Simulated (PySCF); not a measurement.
Isomers of C8H8O, from PySCF 2.14.0, PBE0-D3(BJ)/def2-SVP geometry optimisation, gas phase. One conformer each, no zero-point energy, no frequencies.

Question: Which is lowest in electronic energy at this level?
A. `[O:1]=[CH:2][CH2:3][c:4]1[cH:5][cH:6][cH:7][cH:8][cH:9]1` with O1–C2–C3–C4 -125°, C2–C3–C4–C5 -99°: A = 4092, B = 980.6, C = 857.4 MHz, dipole 2.62 D
B. `c1ccc(C)c(=O)cc1`: A = 2657, B = 1617, C = 1012 MHz, dipole 3.71 D
C. `[CH2:1]=[CH:2][c:3]1[cH:4][cH:5][c:6]([OH:7])[cH:8][cH:9]1` with C1–C2–C3–C4 173°, C5–C6–O7–H 180°: A = 5050, B = 988.7, C = 827.4 MHz, dipole 1.45 D
D. `[CH3:1][c:2]1[cH:3][cH:4][c:5]([CH:6]=[O:7])[cH:8][cH:9]1` with C4–C5–C6–O7 0° (p-tolualdehyde): A = 4993, B = 987.6, C = 828.8 MHz, dipole 3.73 D

Answer: D. That is p-tolualdehyde (`Cc1ccc(C=O)cc1`), 7.2 kcal/mol below the next.

| SMILES | mapped SMILES | E (Eh) | relative (kcal/mol) | relative (kJ/mol) | dipole (D) |
| --- | --- | --- | --- | --- | --- |
| Cc1ccc(C=O)cc1 | [CH3:1][c:2]1[cH:3][cH:4][c:5]([CH:6]=[O:7])[cH:8][cH:9]1 | -384.17936 | 0.0 | 0.0 | 3.73 |
| O=CCc1ccccc1 | [O:1]=[CH:2][CH2:3][c:4]1[cH:5][cH:6][cH:7][cH:8][cH:9]1 | -384.16790 | 7.2 | 30.1 | 2.62 |
| C=Cc1ccc(O)cc1 | [CH2:1]=[CH:2][c:3]1[cH:4][cH:5][c:6]([OH:7])[cH:8][cH:9]1 | -384.15928 | 12.6 | 52.7 | 1.45 |
| Cc1cccccc1=O | [CH3:1][c:2]1[cH:3][cH:4][cH:5][cH:6][cH:7][c:8]1=[O:9] | -384.14318 | 22.7 | 95.0 | 3.71 |

Run times: 4 timed runs behind this (PBE0-D3(BJ)/def2-SVP geometry optimisation; inputs of 17 atoms) took 44 s to 2.5 min of wall time each, on one thread of AMD EPYC 7R43 or AMD EPYC 9R14 (where recorded). Some hosts were shared with other jobs, which can slow a run.
